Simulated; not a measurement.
Po3+, 81 electrons, occupied as [Hg] 6p1.

All-electron calculation, Dirac Kohn-Sham, PBE, spin-unpolarised, spherical densities, point nucleus; open shells fill j = l - 1/2 first. Program: a radial shooting solver on a logarithmic mesh with Libxc functionals.

Energy parts (eV):
total: -605342.20
kinetic: 711560.41
electron-nucleus: -1535511.57
Hartree: 229664.36
exchange-correlation: -11055.40

Orbitals (lengths in bohr, moments of r in powers of bohr; <r^-3> diverges for s and p1/2; r(max) is where P^2 peaks):
orbital  occ.  eigenvalue (eV)  <r^-3>    r(max)  small-component weight
1s1/2       2        -93143.40       -  0.009468                1.03e-01
2s1/2       2        -16818.15       -   0.05545                2.40e-02
2p1/2       2        -16164.20       -   0.04041                2.40e-02
2p3/2       4        -13707.15   25470   0.04836                2.10e-02
3s1/2       2        -4102.842       -    0.1561                8.09e-03
3p1/2       2        -3807.681       -    0.1452                8.04e-03
3p3/2       4        -3255.623    6076    0.1612                7.15e-03
3d3/2       4        -2774.939    1070    0.1250                7.04e-03
3d5/2       6        -2658.406   863.6    0.1293                6.80e-03
4s1/2       2        -976.1478       -    0.3500                2.82e-03
4p1/2       2        -847.3168       -    0.3472                2.72e-03
4p3/2       4        -710.3559    1516    0.3793                2.38e-03
4d3/2       4        -501.5845   244.0    0.3696                2.17e-03
4d5/2       6        -476.0365   192.3    0.3793                2.09e-03
4f5/2       6        -204.5429   43.53    0.3325                1.73e-03
5s1/2       2        -199.9141       -    0.7539                7.90e-04
4f7/2       8        -198.5645   41.15    0.3369                1.70e-03
5p1/2       2        -154.5986       -    0.7869                7.01e-04
5p3/2       4        -127.4387   296.9    0.8621                5.91e-04
5d3/2       4         -63.5676   34.07    0.9809                4.06e-04
5d5/2       6         -60.0822   26.27     1.010                3.83e-04
6s1/2       2         -43.2134       -     1.745                1.54e-04
6p1/2       1         -32.3481       -     1.968                1.17e-04
6p3/2       0         -28.7309   39.57     2.175                9.75e-05
7s1/2       0         -16.5522       -     3.916                4.40e-05
5f5/2       0         -11.8396  0.5400     2.658                4.81e-05
5f7/2       0         -11.7749  0.5025     2.698                4.66e-05

The highest occupied level is 6p1/2 at -32.348 eV. The density falls to 0.001 e/bohr^3 at r = 3.61 bohr. Summed over all electrons, <r^2> = 43.60 bohr^2, which gives a Langevin (diamagnetic) susceptibility term of -34.5 x 10^-6 cm^3/mol.

Cost: the run behind this took 0.19 s (wall time) on one thread of Arm Neoverse V2. The host was shared with other jobs, which can slow a run.
